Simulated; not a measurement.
Reactions of `N[SiH2]OC=O`.

Program: an electronic-structure code. Geometries: PBE0-D4/def2-TZVP. ΔE: electronic, gas phase. CCSD(T)/CBS adds triple-zeta CCSD(T) − MP2 to the extrapolated MP2 energy (def2 sets, frozen cores). This one scheme is used for every species. Functionals use def2-TZVPP. B3LYP here is the variant with VWN-RPA as its local correlation; programs differ in this. For Ge, Se outer-core shells are correlated without core-valence functions, which leaves a few kJ/mol of doubt a bond. Scalar relativity is left out up to krypton. One conformer a species, not always the lowest. Close contacts that the SMILES don't draw, and that count in the energies: Cl···B 2.15 Å in `BC(F)Cl`; Cl···B 2.10 Å in `BC(F)(Cl)[SiH2]N`.

| reaction | B3LYP-D4 (eV) | r2SCAN-D4 (eV) | B2PLYP (eV) | PBE-D4 (eV) | CCSD(T)/CBS(def2) (eV) |
| --- | --- | --- | --- | --- | --- |
| `N[SiH2]OC=O` + `BC(F)Cl` → `BC(F)(Cl)[SiH2]N` + `O=CO` | 1.02 | 1.00 | 1.10 | 0.87 | 1.05 |
| `N[SiH2]OC=O` + `N[SiH](O)O` → `N[SiH2][Si](N)(O)O` + `O=CO` | 1.14 | 1.14 | 1.25 | 0.91 | 1.21 |
| `N[SiH2]OC=O` → `N[SiH]1OCO1` | -0.27 | -0.37 | -0.31 | -0.30 | -0.46 |
| `N[SiH2]OC=O` + H₂ → `O=CO[SiH3]` + NH₃ | 0.47 | 0.50 | 0.45 | 0.44 | 0.47 |
| `N[SiH2]OC=O` → `O=CO` + `N[SiH]` | 2.56 | 2.74 | 2.58 | 2.43 | 2.66 |
| `N[SiH2]OC=O` + `C[SiH2][O][GeH3]` → `C[SiH2]O[SiH2]N` + `O=C[O][GeH3]` | -0.28 | -0.29 | -0.27 | -0.29 | -0.26 |
| `N[SiH2]OC=O` + `N[SiH](F)F` → `N[SiH2][Si](N)(F)F` + `O=CO` | 1.14 | 1.14 | 1.26 | 0.91 | 1.23 |
| `N[SiH2]OC=O` + `[SiH3][SeH]` → `N[SiH2][Se][SiH3]` + `O=CO` | 0.23 | 0.19 | 0.29 | 0.06 | 0.22 |
| `N[SiH2]OC=O` → `NC1O[SiH2]O1` | 0.86 | 0.75 | 0.84 | 0.76 | 0.71 |
| `N[SiH2]OC=O` → `O=CN[SiH2]O` | -0.23 | -0.24 | -0.21 | -0.24 | -0.23 |

Largest T1 diagnostic: 0.016, for `O=CO`.

Wall times of runs on species here (2 to 14 atoms): PBE-D4/def2-TZVPP single point (20 runs), 0.1 to 3.4 s each on 2 to 4 threads, plus one NVIDIA H100 GPU for 3 of the runs; PBE0-D4/def2-TZVP vibrational analysis (11 runs), 0.15 s to 2.5 min each on 2 to 4 threads. They ran on various AMD EPYC, Arm Neoverse and Intel Xeon processors (where recorded). Some hosts and some GPUs were shared, and the program was a development build.
